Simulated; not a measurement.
Program: an electronic-structure code.

input.yaml

```yaml
crystal:
  periodic: [false, false, false]
  atoms:
    - { symbol: "N", position_ang: [-1.534017, -0.615671, -0.79765] }
    - { symbol: Zn, position_ang: [0.001095, 0.000116, -0.002205] }
    - { symbol: "N", position_ang: [1.536751, 0.615892, 0.792136] }
    - { symbol: H, position_ang: [-2.013636, -1.454462, -0.544903] }
    - { symbol: H, position_ang: [-2.022922, -0.152656, -1.535366] }
    - { symbol: H, position_ang: [2.464364, 0.397152, 0.493359] }
    - { symbol: H, position_ang: [1.568366, 1.20962, 1.59462] }
basis:
  gaussian: { orbitals: def2-SVPD }
hamiltonian:
  xc: hf
neb:
  order_check: false
  images: 4
  f_tol: 0.03
  max_iterations: 8
  climbing: false
  final_atoms:
    - { symbol: "N", position_ang: [-1.534017, -0.615671, -0.79765] }
    - { symbol: Zn, position_ang: [0.001095, 0.000116, -0.002205] }
    - { symbol: "N", position_ang: [1.536751, 0.615892, 0.792136] }
    - { symbol: H, position_ang: [-2.013636, -1.454462, -0.544903] }
    - { symbol: H, position_ang: [-2.022922, -0.152656, -1.535366] }
    - { symbol: H, position_ang: [2.464364, 0.397152, 0.493359] }
    - { symbol: H, position_ang: [1.568366, 1.20962, 1.59462] }
  initial_path: idpp
```

Launched with:

```bash
$ dft run input.yaml --threads 2 --pin off --max-ram 3072MiB --backend cpu --events-out ev --progress --plain --runs-dir out
```

Task: What does the program answer?

Result: The program refused the input.

```
Error: invalid value for `neb.final_atoms`: is identical to crystal.atoms — the two endpoints must differ for a path to exist
```

Time and hardware: the run behind this (7 atoms in its input) lasted 0.03 s of wall time on 2 threads of Arm Neoverse V1. The host was shared with other jobs. The program was a development build.
